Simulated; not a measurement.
Results of a calculation; reference values are marked as such.
Correlation energies from several functionals, in hartree. Species: Li [He] 2s1; Sr2+ [Kr]; Te4+ [Kr] 4d10 5s2; Zn+ [Ar] 3d10 4s1. Level of theory: non-relativistic Kohn-Sham, r2SCAN, spin-polarised, spherical densities, point nucleus; meta-GGA in the generalised Kohn-Sham scheme (a radial shooting solver on a logarithmic mesh with Libxc functionals). Every spin shell is full or empty, so the densities are truly spherical. Functionals are evaluated on that one density, not self-consistently.

| functional | Li | Sr2+ | Te4+ | Zn+ |
|---|---|---|---|---|
| PW92 | -0.15084 | -3.3798 | -4.7785 | -2.6082 |
| LYP | -0.053612 | -1.7928 | -2.5128 | -1.3972 |
| P86 | -0.052489 | -2.0667 | -3.0016 | -1.5620 |
| AM05 | -0.13178 | -3.1278 | -4.4561 | -2.4035 |
| OP (B88) | -0.062001 | -1.7390 | -2.4457 | -1.3493 |
| revTPSS | -0.052365 | -1.8461 | -2.6779 | -1.4010 |
| SCAN | -0.045841 | -1.8044 | -2.6380 | -1.3913 |
| r2SCAN | -0.045885 | -1.8196 | -2.6529 | -1.3988 |

Time and hardware: 4 timed runs behind this took 0.08 to 0.14 s of wall time each, on one thread (processor not recorded).
